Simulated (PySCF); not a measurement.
CH4BFSe. Atoms are numbered in the order given.

```xyz
8

B     -0.1244    -0.9339     0.0000
F     -1.3881    -1.3913     0.0000
C      1.0628    -1.9589     0.0000
H      0.9731    -2.6231    -0.8870
H      2.0716    -1.5074     0.0000
H      0.9731    -2.6231     0.8870
Se     0.0354     1.0203     0.0000
H      1.5182     1.0084     0.0000
```

The structure is a stationary point at PBE-D3(BJ)/def2-SVP. The structure was generated by enumeration, and PubChem lists no compound with its InChIKey, so it may never have been made. Other conformers were not sampled.

These are PBE0/def2-TZVP (PySCF) values and carry that method's errors.

Atomic charges (e):

```tsv
atom	IAO	Löwdin	Mulliken	meta-Löwdin
B1	0.37	-0.98	0.26	0.32
F2	-0.32	…	-0.23	-0.30
C3	-0.60	…	-0.44	-0.48
H4	0.17	0.16	0.15	0.14
H5	0.16	0.14	0.13	0.13
H6	0.17	0.16	0.15	0.14
Se7	-0.01	0.41	-0.14	-0.03
H8	0.06	…	0.12	0.07
```

Question: Complete the blanks. (An estimate is asked for; the answer gives what the named calculation found.)

Answer: 
- F2, Löwdin: 0.31
- C3, Löwdin: -0.28
- H8, Löwdin: 0.07

Computed Mayer and Wiberg (Löwdin basis) orders of the bonds:
| bond | Mayer | Wiberg |
|---|---|---|
| B1–F2 | 1.18 | 2.04 |
| B1–C3 | 1.06 | 1.37 |
| C3–H4 | 0.93 | 0.84 |
| C3–H5 | 0.95 | 0.87 |
| C3–H6 | 0.93 | 0.84 |
| B1–Se7 | 1.32 | 1.87 |
| Se7–H8 | 0.95 | 0.97 |
